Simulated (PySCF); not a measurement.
Species: C₆H₇S₂ (doublet state).
Numbering: `[CH3:1][C:2]#[C:3][C@@H:4]1[CH2:5][C:6]([SH:7])[S:8]1` (hydrogens: H9, H10, H11 on C1; H12 on C4; H13, H14 on C5; H15 on S7)

Geometry (GFN2-xTB, Å), atoms numbered from 1 in this order:
```
atom  x, y, z in Å
C1     3.3225   -0.3049   -0.5059
C2     1.9210   -0.4311   -0.1829
C3     0.7583   -0.5780    0.0778
C4    -0.6399   -0.6645    0.3763
C5    -1.5994   -0.3439   -0.7827
C6    -2.3863    0.6551    0.0044
S7    -3.2766    1.9689   -0.7073
S8    -1.2869    0.7722    1.3805
H9     3.6297    0.7366   -0.4147
H10    3.9212   -0.9115    0.1727
H11    3.4974   -0.6373   -1.5288
H12   -0.8827   -1.5873    0.9060
H13   -2.1873   -1.1951   -1.1369
H14   -1.0663    0.0811   -1.6393
H15   -3.7291    2.4476    0.4533
```

The hyperfine couplings belong to this conformer and change with its torsions.

The calculation used UKS B3LYP, pcH-1 on C H S, non-relativistic, mean-field spin-orbit, GIAO (PySCF). Isolated species at its GFN2-xTB geometry (one conformer only). Couplings are sensitive to structure, and on GFN2-xTB geometries they can be far from those on DFT ones. Stability of the SCF solution: not tested.

Q: What is the g tensor, term by term?

A: 
```csv
Δg (ppt),1,2,3
relativistic mass correction,-0.18,-0.18,-0.18
gauge correction,0.00,0.00,-0.01
orbital Zeeman/spin–orbit,-0.82,2.10,8.26
total,-1.00,1.92,8.06
```

So g = 2.00132, 2.00424, 2.01038 and g_iso = 2.00531; the tensor is rhombic: the two nearest values differ by 32 % of g3 − g1. Axes: g3 points within 13° of the C4–S8 bond.

Q: How much does each term add to the isotropic shift?

A: The orbital-Zeeman/spin–orbit term 3.18, the mass correction -0.18 and the gauge correction 0.00 ppt, for a total of 2.99 ppt. The orbital-Zeeman/spin–orbit term is the largest in size. The mass correction is the same along every axis, so the anisotropy comes from the other two: their spans along these axes are 0.02 (gauge) and 9.08 ppt (orbital Zeeman/spin–orbit).

Q: What are the electron Larmor frequencies g μB B/h along the three axes at 350 mT?

A: 9.8038, 9.8181, 9.8482 GHz for g1, g2 and g3, a range of 44.4 MHz.

Q: In a frozen sample, at which fields do the three g values resonate at 9.5, 34, 94 and 263 GHz (hyperfine left aside), and which band first spreads them over more than twice a line width of 0.3 mT?

A: 
```
band    GHz  B(g3) mT  B(g2) mT  B(g1) mT  spread mT
   X    9.5    337.62    338.66    339.15       1.53
   Q   34.0   1208.34   1212.04   1213.81       5.47
   W   94.0   3340.70   3350.94   3355.83      15.13
   J  263.0   9346.86   9375.51   9389.18      42.32
```

The spread grows in proportion to the frequency. X band is the first where it exceeds 0.6 mT.

The largest Mulliken spin populations are on C6 (+0.71), S8 (+0.15) and S7 (+0.11). The angles at C6 add up to 347.2°, so it is slightly pyramidal.

The HOMO–LUMO gaps are 3.64 eV among the α and 5.05 eV among the β orbitals.

Timing: the PySCF run behind this (15 atoms in its input) took 2.9 min of wall time on one thread of Arm Neoverse N1, with a peak memory of 1 GiB. The host was shared, so the time is rough.
